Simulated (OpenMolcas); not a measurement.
# Rn VI: effect of the IPEA shift

- Program: OpenMolcas 26.06
- Basis: ANO-RCC-VTZP [8s7p5d3f2g]
- Scalar Hamiltonian: DKH2, point nucleus
- Active space: 3 electrons in 9 orbitals (RAS2 6s 6p; RAS3 6d, at most 2 electrons)
- State averaging: 2S+1 = 4 odd, 1 root; 2S+1 = 2 odd, 11 roots; 2S+1 = 4 even, 3 roots; 2S+1 = 2 even, 9 roots
- Spin-orbit coupling: RASSI with atomic mean-field integrals over the reference wave functions, term energies averaged over their components

Methods on the same reference wave functions:
A. RASSCF
B. MS-RASPT2, IPEA 0 Eh, imaginary shift 0.1 Eh (closed shells correlated: 5d)
C. MS-RASPT2, IPEA 0.25 Eh, imaginary shift 0.1 Eh (closed shells correlated: 5d)

Energies in eV above 6s² 6p ²P°_1/2.

| Level | A | B | C |
| --- | --- | --- | --- |
| 6s² 6p ²P°_1/2 | 0.0000 | 0.0000 | 0.0000 |
| 6s² 6p ²P°_3/2 | 4.6975 | 4.715 | 4.715 |
| 6s 6p² ⁴P_1/2 | 12.8751 | 13.646 | 13.697 |
| 6s 6p² ⁴P_3/2 | 15.7764 | 16.792 | 16.821 |
| 6s 6p² ⁴P_5/2 [58 %] | 17.2702 | 18.089 | 18.135 |
| 6s 6p² ²D_3/2 | 19.3195 | 19.549 | 19.639 |

Between B and C the level of the table that moves most is 6s 6p² ²D_3/2, by 720 cm-1 (lowest in B, highest in C). Moves below CASPT2's spread within the term are not significant.

The lowest spin-free term lies below A's lowest term by 0.435 hartree in B, 0.434 hartree in C.

CASPT2 does not keep the components of a term degenerate, so their means are used; among the terms shown or strongly mixed into the levels shown the widest spread is 100 cm-1 (6s 6p² ²D, C). The run also gave levels led by 6s 6p 6d, which use shells meant for correlation; these and all levels above them are left out. Spin-orbit splittings of 6p shells tend to come out small when the coupling is added on scalar orbitals. Some terms mix strongly with configurations of 6d, whose occupation reaches 0.23 (6s 6p² ²D). Levels of configurations outside the active space are missing. The table leaves out levels that lie high or whose names do not pair safely across all columns.

A share in square brackets marks a mixed level and gives the weight of the term that names it, the lowest over the columns. ° marks odd parity.

Timing: 3 timed runs behind this needed 17 to 26 s of wall time each, on one thread (processor not recorded).
